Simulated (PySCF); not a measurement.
H5O3PSi. Atoms are numbered in the order given.

```xyz
10

O     -0.5988    -0.3005     1.6752
Si    -0.3463    -0.1641     0.0438
O     -1.4981     0.7512    -0.7352
O     -0.4851    -1.6827    -0.6037
P      1.6979     0.7376    -0.2977
H     -1.3012    -0.9132     1.9315
H     -1.5595     1.6842    -0.4999
H     -0.7383    -1.7292    -1.5334
H      2.2615     0.1094     0.8540
H      1.3727     1.9382     0.4100
```
Charge 0, spin multiplicity 1.

Coordinates come from a B3LYP-D3(BJ)/def2-SVP optimisation. The structure was generated by enumeration, and PubChem lists no compound with its InChIKey, so it may never have been made. The values are those of a single conformer.

Calculation: ωB97X/def2-TZVP (PySCF).

ESP charges are fitted to the potential on shells at 1.4 to 2.0 van der Waals radii. Atomic charges (e):

| atom | meta-Löwdin | ESP fit | Mulliken |
|---|---|---|---|
| O1 | -0.76 | -0.80 | -0.53 |
| Si2 | 1.38 | 1.01 | 0.70 |
| O3 | -0.77 | -0.76 | -0.54 |
| O4 | -0.76 | -0.70 | -0.54 |
| P5 | -0.19 | -0.36 | -0.26 |
| H6 | 0.35 | 0.49 | 0.34 |
| H7 | 0.35 | 0.45 | 0.34 |
| H8 | 0.36 | 0.45 | 0.34 |
| H9 | 0.03 | 0.14 | 0.09 |
| H10 | 0.01 | 0.09 | 0.07 |

Computed Mayer and Wiberg (Löwdin basis) orders of the bonds:
```
bond    Mayer  Wiberg
------  -----  ------
O1–Si2   1.20    1.66
Si2–O3   1.16    1.64
Si2–O4   1.18    1.65
Si2–P5   1.04    1.28
O1–H6    0.87    1.01
O3–H7    0.87    1.02
O4–H8    0.87    1.01
P5–H9    0.96    0.97
P5–H10   0.95    0.97
```
